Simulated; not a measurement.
Reactions of `[SiH3][SiH](S)[AsH2]`.

Gas-phase electronic energies from the program, PBE0-D4/def2-TZVP geometries. CCSD(T)/CBS is the MP2 limit (def2-TZVPP, def2-QZVPP) plus CCSD(T) − MP2 in def2-TZVPP, frozen cores. This one scheme is used for every species. DFT in def2-TZVPP. For As, Se outer-core shells are correlated without core-valence functions, which leaves a few kJ/mol of doubt a bond. Scalar relativity is left out up to krypton. One conformer a species, not always the lowest.

```tsv
reaction	B2PLYP (kJ/mol)	ωB97X-V (kJ/mol)	PBE-D4 (kJ/mol)	CCSD(T)/CBS(def2) (kJ/mol)
`[SiH3][SiH](S)[AsH2]` + `BN` → `BN[SiH]([SiH3])S` + `[AsH3]`	-11	-13	2	-10
`[SiH3][SiH](S)[AsH2]` + `CON` → `N[SiH]([SiH3])S` + `CO[AsH2]`	-210	-201	-182	-206
`[SiH3][SiH](S)[AsH2]` + `OCCO` → `O[SiH]([SiH3])S` + `OCC[AsH2]`	-102	-96	-81	-101
`[SiH3][SiH](S)[AsH2]` → `[SiH3][SiH2][AsH]S`	40	42	38	43
`[SiH3][SiH](S)[AsH2]` + `N[SiH3]` → `[SiH3]N[AsH2]` + `[SiH3][SiH2]S`	65	64	78	71
`[SiH3][SiH](S)[AsH2]` + H₂ → `[SiH3][SiH2]S` + `[AsH3]`	11	13	29	22
`[SiH3][SiH](S)[AsH2]` + NH₃ → `N[SiH]([SiH3])S` + `[AsH3]`	-16	-16	-1	-9
`[SiH3][SiH](S)[AsH2]` + H₂O → `O[AsH2]` + `[SiH3][SiH2]S`	65	65	80	81
`[SiH3][SiH](S)[AsH2]` + `C[SeH]` → `C[Se][AsH2]` + `[SiH3][SiH2]S`	0	3	6	6
`[SiH3][SiH](S)[AsH2]` + CH₃SH → `CS[AsH2]` + `[SiH3][SiH2]S`	18	21	24	24
```

Largest T1 diagnostic: 0.013, for `BN[SiH]([SiH3])S`.

Wall-clock times of runs on species here (2 to 13 atoms): PBE-D4/def2-TZVPP single point (22 runs), 0.1 to 5.5 s each; PBE0-D4/def2-TZVP vibrational analysis (18 runs), 0.15 s to 3 min each. They ran on 2 to 4 threads of various AMD EPYC, Arm Neoverse and Intel Xeon processors (where recorded). Some hosts were shared, and the program was a development build.
